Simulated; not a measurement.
Reactions of `FB(F)Cl`.

Isolated molecules relaxed with PBE0-D4/def2-TZVP; ΔE leaves out vibrations. CBS: MP2 limit from def2 TZ/QZ plus the TZ coupled-cluster correction, frozen cores. This one scheme is used for every species, atoms too. Functionals use def2-TZVPP. No spin–orbit coupling; open shells (•) take unrestricted orbitals. Spin–orbit coupling would lower the free atoms: a little for Cl, F. Bonds to Br are less sure, by a few kJ/mol each and by 10 to 20 or more in all where they break to atoms, as the def2 sets lack core-valence functions. Scalar relativity is left out up to krypton. One conformer a species, not always the lowest.

| reaction | HF/CBS(def2) (kcal/mol) | PBE-D4 (kcal/mol) | CCSD(T)/CBS(def2) (kcal/mol) |
| --- | --- | --- | --- |
| `FB(F)Cl` + `C=N` → `C=NB(F)Cl` + H–F | 20.6 | 13.5 | 15.6 |
| `FB(F)Cl` + `C=O` → `O=CB(F)F` + HCl | 23.0 | 21.8 | 21.4 |
| `FB(F)Cl` + `CCOC(F)(F)F` → `FB(Cl)OC(F)(F)F` + `CCF` | 9.9 | 10.0 | 11.0 |
| `FB(F)Cl` + `N[SiH3]` → `FB(F)N[SiH3]` + HCl | -10.5 | -8.0 | -9.8 |
| `FB(F)Cl` → `F[B]F`• + Cl• | 93.5 | 123.7 | 124.5 |
| `FB(F)Cl` + HBr → `FB(Cl)Br` + H–F | 23.6 | 15.9 | 16.3 |
| `FB(F)Cl` → `F[B]Cl`• + F• | 130.7 | 170.2 | 171.6 |
| `FB(F)Cl` + H₂O → `OB(F)F` + HCl | -16.1 | -11.4 | -12.6 |
| `FB(F)Cl` + `OC(F)(F)F` → `FB(Cl)OC(F)(F)F` + H–F | 11.3 | 9.4 | 7.9 |
| `FB(F)Cl` + `CC(C)N` → `CC(C)NB(F)Cl` + H–F | 7.5 | 1.8 | 1.4 |

Largest T1 diagnostic: 0.015, for `F[B]F`•.

Wall-clock times of runs on species here: PBE0-D4/def2-TZVP vibrational analysis (20 runs), 0.8 s to 2.1 min each. They ran on 2 to 4 threads of various AMD EPYC, Arm Neoverse and Intel Xeon processors (where recorded), plus one NVIDIA H100 GPU for 2 of the runs. Some shared hosts and GPUs; development build.
